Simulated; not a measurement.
Values are calculated unless marked as measured or tabulated.
The technetium ion Tc24+, configuration [Ar] 3d1 (the NIST ground configuration).

Code: a radial shooting solver on a logarithmic mesh with Libxc functionals. Model: scalar-relativistic Kohn-Sham, LDA (Slater exchange, Perdew-Zunger correlation), spin-unpolarised, spherical densities, finite nucleus; Fermi nuclear charge, rms radius 4.4112 fm.

Energy parts (hartree):
| part | energy |
|---|---|
| total | -3921.06570 |
| kinetic | 4060.03799 |
| electron-nucleus | -8707.65739 |
| Hartree | 816.41866 |
| exchange-correlation | -89.86496 |

Orbitals (lengths in bohr, moments of r in powers of bohr; r(90%) holds 90 % of the orbital's charge):
orbital  occ.  eigenvalue (hartree)  <1/r>     <r^2>      <r>  r(90%)
1s          2             -803.5461  44.65  0.001590  0.03432  0.0615
2s          2             -146.5168  10.15   0.02600   0.1487   0.229
2p          6             -135.3226  9.843   0.02040   0.1294   0.210
3s          2             -50.27974  3.882    0.1630   0.3784   0.551
3p          6             -46.65431  3.752    0.1579   0.3699   0.549
3d          1             -41.52395  3.579    0.1285   0.3326   0.512
4s          0             -24.68559  1.961    0.6175   0.7415    1.05
4p          0             -23.25556  1.900    0.6321   0.7476    1.06
4d          0             -21.27902  1.812    0.6158   0.7337    1.06
4f          0             -19.55780  1.698    0.5037   0.6703   0.981

The highest occupied level is 3d at -1129.9 eV. The density falls to 0.001 e/bohr^3 at r = 1.07 bohr. Summed over all electrons, <r^2> = 1.579 bohr^2, which gives a Langevin (diamagnetic) susceptibility term of -1.25 x 10^-6 cm^3/mol.

Timing: the run behind this took 0.06 s of wall time on one thread (processor not recorded).
